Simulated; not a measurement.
Relaxations of different proposals for one formula. Cl2H4OSi2, drawn as [SiH3]O[SiH](Cl)Cl. Multiplicity 1 throughout.

Atoms are numbered as in this geometry, which each start damages in one way:

```xyz
9

Si    -1.3510    -0.3985     0.1251
O     -0.0450     0.0316     1.1644
Si     1.3192     0.4005     0.1720
Cl     0.9511     2.0434    -1.0824
Cl     1.9373    -1.2598    -0.9546
H     -1.0144    -1.5897    -0.6697
H     -1.7048     0.7226    -0.7591
H     -2.5269    -0.7178     0.9476
H      2.4346     0.7678     1.0567
```
Charge 0, spin multiplicity 1.

Level of theory: PBE0/def2-TZVP, restricted.

```
                               start  first stationary point                                             final structure  point group  ΔE (kcal/mol)
-  ---------------------------------  ----------------------  ----------------------------------------------------------  -----------  -------------
A     bond Si1-H6 stretched by 0.9 A                 minimum  same bonds; against B: another conformation or arrangement           C1            0.0
B     all coordinates scaled by 0.85       very flat minimum                                                  same bonds           Cs            0.0
C  positions of O2 and Cl5 exchanged                 minimum                                                  same bonds           Cs            0.0
D     bond O2-Si3 stretched by 0.9 A                 minimum                                                  same bonds           Cs            0.0
```

ΔE is the electronic energy of the final structure above the lowest one found. Bonds are judged by distance (1.2 times the sum of covalent radii, 1.32 for bridging hydrogen, 1.5 where pieces are held stiffly; atoms across a flat four-ring of two O, N, S or halogen bridges, and doubly bridged s-block atoms, are not joined). A few starts can't show that the lowest structure is among them.
